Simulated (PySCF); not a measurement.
Job file and geometry (Å, from GFN2-xTB) of an NMR shielding run on `C[C@@]1(C#N)C[C@@H]1[SiH2]P`, C5H10NPSi, PySCF 2.14.0, density-fitted response routines, GIAO PBE0/pcSseg-1 NMR shielding, non-relativistic, gas phase; density fitting, a coarse starting grid and PySCF grid level 2 are the driver's defaults:

```
$ OMP_NUM_THREADS=1 python probes_run.py task.json out

{"job": {"kind": "nmr", "xc": "PBE0", "basis": "pcSseg-1"}, "charge": 0, "multiplicity": 1}
C     -1.814463     0.978004    -1.087311
C     -1.030097     0.164519    -0.079020
C     -0.837093     0.830631     1.162947
N     -0.682507     1.376211     2.158800
C     -1.187121    -1.333180    -0.031455
C      0.087324    -0.746928    -0.552503
Si     1.702015    -0.875143     0.424741
P      2.788447     1.042332     0.037197
H     -1.935996     0.413457    -2.009206
H     -1.292109     1.907123    -1.312810
H     -2.801223     1.224661    -0.696210
H     -1.172392    -1.815323     0.935071
H     -1.883511    -1.777041    -0.728626
H      0.200718    -0.765641    -1.631316
H      1.400594    -1.162209     1.830073
H      2.483146    -1.982084    -0.137364
H      3.843853     0.754423     0.882404
H      2.121655     1.772505     1.002937
```

Task: What does the program print?

Result: 
```
coarse grid: 15944 points
cycle   1  E = -881.3989325045  dE =  9.770e-01  |g| = 4.624e-01  |ddm| = 3.903e+00
cycle   2  E = -881.2921940473  dE =  1.067e-01  |g| = 8.572e-01  |ddm| = 1.165e+00
cycle   3  E = -881.4474349309  dE = -1.552e-01  |g| = 1.557e-01  |ddm| = 7.717e-01
cycle   4  E = -881.4528233230  dE = -5.388e-03  |g| = 4.266e-02  |ddm| = 1.613e-01
cycle   5  E = -881.4532332379  dE = -4.099e-04  |g| = 1.196e-02  |ddm| = 5.439e-02
cycle   6  E = -881.4532686490  dE = -3.541e-05  |g| = 2.491e-03  |ddm| = 1.614e-02
cycle   7  E = -881.4532699583  dE = -1.309e-06  |g| = 8.777e-04  |ddm| = 3.363e-03
final grid: 144608 points
cycle   8  E = -881.4995950093  dE = -4.215e-05  |g| = 7.544e-03  |ddm| = 4.378e-02
cycle   9  E = -881.4995879019  dE =  7.107e-06  |g| = 9.212e-03  |ddm| = 1.659e-02
cycle  10  E = -881.4996090359  dE = -2.113e-05  |g| = 2.041e-03  |ddm| = 9.697e-03
cycle  11  E = -881.4996098903  dE = -8.543e-07  |g| = 4.738e-04  |ddm| = 1.842e-03
cycle  12  E = -881.4996099344  dE = -4.415e-08  |g| = 1.154e-04  |ddm| = 4.416e-04
cycle  13  E = -881.4996099374  dE = -3.025e-09  |g| = 2.874e-05  |ddm| = 1.344e-04
cycle  14  E = -881.4996099376  dE = -1.855e-10  |g| = 8.898e-06  |ddm| = 3.788e-05
converged SCF energy = -881.4996099376

GIAO shielding tensors (ppm)
atom      isotropic    diamagn.    paramagn.     s11        s22        s33       span
  0 C      161.455     241.737     -80.282    137.709    156.695    189.961     52.251
  1 C      178.088     255.615     -77.527    149.678    162.640    221.948     72.270
  2 C       58.447     262.028    -203.581    -60.702    -57.185    293.229    353.931
  3 N      -25.673     341.881    -367.554   -198.236   -181.089    302.304    500.540
  4 C      163.064     253.702     -90.639    133.958    164.294    190.940     56.982
  5 C      172.685     254.924     -82.239    139.889    175.743    202.422     62.534
  6 Si     387.124     881.157    -494.033    345.760    386.629    428.982     83.222
  7 P      631.166     968.172    -337.007    573.547    614.640    705.310    131.763
  8 H       31.322      29.555       1.767     26.335     28.726     38.906     12.571
  9 H       29.734      28.856       0.879     24.748     28.283     36.172     11.424
 10 H       29.696      27.215       2.482     25.067     26.772     37.250     12.182
 11 H       30.704      32.478      -1.774     25.126     28.392     38.593     13.467
 12 H       30.743      32.374      -1.631     25.088     27.237     39.903     14.815
 13 H       31.607      33.666      -2.060     25.133     29.146     40.541     15.408
 14 H       27.247      30.612      -3.365     23.418     26.140     32.182      8.765
 15 H       27.201      29.220      -2.019     23.205     25.339     33.060      9.855
 16 H       30.675      29.433       1.242     25.067     26.621     40.337     15.270
 17 H       29.809      31.746      -1.937     23.221     28.749     37.458     14.237
```

Task: Turn these shieldings into chemical shifts. Scale: ¹³C (σ = 186.93 ppm), ²⁹Si (σ = 349.16 ppm), ¹H (σ = 31.72 ppm) vs TMS; NH3 for ¹⁵N (σ = 267.73 ppm); ³¹P (σ = 318.38 ppm) against H3PO4 (reference shieldings calculated alike).

Result: Averaging equivalent atoms: C 2: 128.5; C 0: 25.5; C 4: 23.9; C 5: 14.2; C 1: 8.8; N 3: 293.4; Si 6: -38.0; P 7: -312.8; H 15: 4.52; H 14: 4.47; H 16/17: 1.47; H 8/9/10: 1.47; H 11: 1.01; H 12: 0.97; H 13: 0.11 ppm. Experimental scales use liquid or dissolved standards, which lie at an offset from isolated NH3 (liquid NH3: subtract about 20 ppm) and H3PO4. Unscaled 15N shifts of sp2 nitrogen come out 20 to 40 ppm too high even then.

Size and cost of the density-fitted run: 200 basis functions, 2.4 min wall time (92 s CPU) on 1 thread of an Intel Xeon, shared host; peak memory 0.92 GiB.
